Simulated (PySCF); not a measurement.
## From orbital energies to the Hartree-Fock energy

System: protonated oxirane (C2H5O, a three-membered ring with the extra proton on oxygen), charge +1, singlet, geometry from GFN2-xTB. Level: HF/cc-pVDZ in PySCF. Sums are taken with unrounded values, so a last digit can differ.

Occupied orbital energies (Eh, each doubly occupied): -20.93897, -11.55803, -11.55721, -1.77875, -1.28310, -1.13488, -1.04562, -0.96614, -0.87249, -0.82885, -0.79136, -0.75037. One-electron energy -365.74178 Eh, nuclear repulsion 83.18912 Eh.

### Question
Work out the total energy, and say why twice the sum of orbital energies isn't the electronic energy.

### Answer
Twice the sum of the occupied levels is -107.01152 Eh. It holds the one-electron energy once and the electron-electron energy twice, since each pair is counted from both sides: 2Σε = E1 + 2 E2. So E2 = (-107.01152 - (-365.74178))/2 = 129.36513 Eh, and E = E1 + E2 + E_nuc = -153.18754 Eh. PySCF's converged energy is -153.18753 Eh.
